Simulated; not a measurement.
Lr76+, 27 electrons, occupied as [Ar] 3d9.

All-electron calculation, scalar-relativistic Kohn-Sham, PBE, spin-unpolarised, spherical densities, point nucleus. Program: a radial shooting solver on a logarithmic mesh with Libxc functionals.

Energy parts (hartree):
total: -31583.0023
kinetic: 40857.7639
electron-nucleus: -76078.7343
Hartree: 4000.0942
exchange-correlation: -362.1260

Orbitals (lengths in bohr, moments of r in powers of bohr; r(max) is where P^2 peaks):
| orbital | occ. | eigenvalue (hartree) | r(max) |
|---|---|---|---|
| 1s | 2 | -5880.853 | 0.006450 |
| 2s | 2 | -1313.741 | 0.03995 |
| 2p | 6 | -1079.621 | 0.03558 |
| 3s | 2 | -481.1002 | 0.1130 |
| 3p | 6 | -416.4434 | 0.1184 |
| 3d | 9 | -373.7677 | 0.09671 |

The highest occupied level is 3d at -10170.7 eV. For comparison, the ionisation energy in NIST's Atomic Spectra Database is 10110 eV (theoretical). In exact Kohn-Sham theory the highest level is minus the ionisation energy, but local and semilocal functionals leave it too shallow, through self-interaction and a potential that decays too fast; potentials with the right tail come closer. The density falls to 0.001 e/bohr^3 at r = 0.45 bohr.

Beside tabulated values, note that spin-unpolarised runs miss the spin-polarisation part of the exchange energy of open shells, and scalar-relativistic runs lack spin-orbit coupling.

Run time: the run behind this took 0.08 s of wall time on one thread (processor not recorded).
